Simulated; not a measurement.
A structure relaxed at PBE-D4/def2-SVP, charge 0, sextet:

```xyz
16

Dy   -0.8173   -0.4228    0.0393
O     0.2135   -1.6712    1.2713
C     1.0753   -2.4053    2.0734
H     1.0804   -3.4906    1.8022
H     0.7961   -2.3480    3.1549
H     2.1327   -2.0507    1.9957
O    -0.2647   -0.4690   -1.9147
C     0.2363   -0.2890   -3.1967
H    -0.3994   -0.7920   -3.9673
H     1.2664   -0.7094   -3.3102
H     0.2947    0.7902   -3.4846
O    -1.1240    1.4564    0.7462
C    -1.1221    2.7948    1.1139
H    -1.2235    2.9279    2.2196
H    -1.9647    3.3619    0.6445
H    -0.1799    3.3167    0.8125
```

**Question.** Give its formula.

**Answer.** C3H9DyO3.

**Question.** Summarise the bond lengths by kind (pairs closer than 1.2 times the sum of covalent radii, bridged metal pairs left out).

**Answer.** 3 × Dy–O 2.03 Å; 3 × C–O 1.39 Å; 9 × C–H 1.12 Å. The metal has 3 neighbours: O 2.03 Å, O 2.03 Å, O 2.03 Å.

In the def2 sets Dy takes a core potential; there is no spin–orbit coupling. With an open 4f shell the SCF may have ended on a state above the lowest.

Timing: the PBE-D4/def2-SVP relaxation behind this (16 atoms in its input) took 23 min of wall time on 4 threads of AMD EPYC. The command was `dft run in.yaml --threads 4 --pin off --events-out ev --progress --plain --max-ram 6963MiB`. The host was shared, and the program was a development build.
